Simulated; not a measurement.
Problem. Excited configurations of Rn IV: one electron is placed in a higher orbital outside [Hg] 6p2. The ground configuration is [Hg] 6p3. Method: scalar-relativistic Kohn-Sham, r2SCAN, spin-polarised, spherical densities, finite nucleus; open shells are filled with parallel spins first (spin-orbit coupling, left out, can overturn this in heavy ions); meta-GGA in the generalised Kohn-Sham scheme; Fermi nuclear charge, rms radius 5.6915 fm; computed with a radial shooting solver on a logarithmic mesh with Libxc functionals. Excitation = E - E(ground); binding = E(ion) - E, where the ion is the core of charge +4; n* = 4/sqrt(2 binding) in atomic units, and the quantum defect is n - n*.

| outer orbital | excitation (eV) | binding (eV) | n* | quantum defect | eigenvalue (eV) | <r> (bohr) |
|---|---|---|---|---|---|---|
| 5f | 21.414 | 19.621 | 3.331 | 1.669 | -15.251 | 2.417 |
| 6f | 29.509 | 11.526 | 4.346 | 1.654 | -9.940 | 5.659 |
| 7s | 18.344 | 22.691 | 3.097 | 3.903 | -20.509 | 3.729 |
| 7p | 23.018 | 18.016 | 3.476 | 3.524 | -16.208 | 4.491 |
| 7d | 28.264 | 12.771 | 4.129 | 2.871 | -11.281 | 5.889 |
| 7f | 33.368 | 7.666 | 5.329 | 1.671 | -6.764 | 9.285 |

Estimate the row for 6d.

Solution. excitation (eV) 17.721; binding (eV) 23.313; n* 3.056; quantum defect 2.944; eigenvalue (eV) -20.020; <r> (bohr) 2.968. The Delta-SCF ionisation energy is 41.034 eV (NIST Atomic Spectra Database: 37 eV, theoretical). Self-interaction in the functional shifts the binding energies and quantum defects, so they are the method's values and not measured ones. Open shells are spherical and high-spin; term and fine-structure splittings are not resolved. Spin-orbit splitting is averaged out at the scalar-relativistic level.

Run times: 9 timed runs behind this needed 0.35 to 0.57 s of wall time each (median 0.37 s), on one thread (processor not recorded).
